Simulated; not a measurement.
Results at the PBE0-D4/def2-TZVP geometry: LUMO energy (PBE/def2-TZVPP) -1.13 eV; LUMO energy (B3LYP/def2-TZVPP) -0.59 eV; HOMO energy (B3LYP/def2-TZVPP) -7.22 eV.

Each molecule was computed in one conformer, which needn't be the lowest.

Which molecule gave them?
A. `CC[O][SnH3]`
B. `[F][SnH]([Br])[Br]`
C. `C=[CH][SnH2][CH3]`
D. `C#[C][Sn]([C]#C)([C]#C)[C]#C`

A. The others give `C=[CH][SnH2][CH3]`: -1.22, -0.44, -7.58; `C#[C][Sn]([C]#C)([C]#C)[C]#C`: -1.48, -0.79, -8.08; `[F][SnH]([Br])[Br]`: -3.30, -2.74, -8.63.

B3LYP here is the variant with VWN-RPA as its local correlation; programs differ in this.

Wall times of runs on species here: PBE0-D4/def2-TZVP vibrational analysis (4 runs), 1.7 to 2.9 min each. They ran on 2 to 4 threads of various AMD EPYC, Arm Neoverse and Intel Xeon processors (where recorded), plus one NVIDIA H100 GPU for one of the runs. Some shared hosts and GPUs; development build.
